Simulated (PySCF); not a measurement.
**How the electrostatic solvation energy scales with the dielectric constant**

System: H₃FO₂Si (SMILES O[SiH](O)F), singlet, geometry from GFN2-xTB. Level: B3LYP/cc-pVDZ (PySCF). Sums are taken with unrounded values, so a last digit can differ.

IEF-PCM at a fixed geometry gives E(solvent) - E(gas) = -7.07 kcal/mol in water (ε = 78.3553). Other solvents: dimethylsulfoxide (ε = 46.826), methanol (ε = 32.613), 2-propanol (ε = 19.264).

Problem. Estimate the other solvents by scaling with f(ε) = (ε - 1)/(2ε + 1) (Onsager, for a dipole).

Solution. f = 0.4905 for water; each estimate is -7.07 × f(ε)/0.4905.
| solvent | f(ε) | estimate (kcal/mol) | IEF-PCM run (kcal/mol) |
|---|---|---|---|
| dimethylsulfoxide | 0.4842 | -6.98 | -6.97 |
| methanol | 0.4774 | -6.88 | -6.87 |
| 2-propanol | 0.4621 | -6.66 | -6.63 |
The scaling leaves out higher multipoles, the cavity's shape and the solute's polarisation. Cavity and dispersion terms are in neither column.
